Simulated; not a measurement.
The gradient vanishes at this geometry of SbI3.

```xyz
4

Sb     0.0076     0.0001     0.9557
I     -1.8570    -1.5261    -0.3037
I     -0.3969     2.3689    -0.3161
I      2.2464    -0.8431    -0.3360
```
Charge 0, spin multiplicity 1.

A frequency calculation with PBE0/def2-TZVP with def2 ECPs, unrestricted as run follows. What does it show?

Minimum. Modes (cm⁻¹): 54, 54, 74, 197, 197, 198. No other multiplicity that converged ends lower. At this point <S²> = 0.00. Spin–orbit coupling is left out, which matters for heavy atoms.
